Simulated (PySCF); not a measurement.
The same groups moved round the core (silole chloro). Isolated molecules, 0 K electronic values unless said otherwise. Strings in code marks are SMILES.

The S1 excitation (TDA) from two functionals at the same geometries (B3LYP-D3(BJ)/def2-TZVP), both in PySCF: PBE-D3(BJ)/def2-TZVP and B3LYP-D3(BJ)/def2-TZVP. B3LYP has the VWN-RPA correlation part, as in Gaussian. Excitations are Tamm–Dancoff values on a coarser integration grid. The basis has no diffuse functions, so Rydberg states are missing or too high.

```tsv
species	PBE-D3(BJ)/def2-TZVP (eV)
`ClC1[SiH2]C=CC=1`	4.10
`ClC1=C[SiH2]C=C1`	4.30
`C1=CC=C[SiH]1Cl`	4.11
```

Q: What does B3LYP-D3(BJ)/def2-TZVP give for each?

A: 
- `ClC1[SiH2]C=CC=1`: 4.27
- `ClC1=C[SiH2]C=C1`: 4.54
- `C1=CC=C[SiH]1Cl`: 4.31
Over these rows, drawn at random from the members with no instability flagged (it was tested for open shells, ions and some series alone), PBE minus B3LYP-D3(BJ): mean -0.21 eV, from -0.24 eV to -0.17 eV.
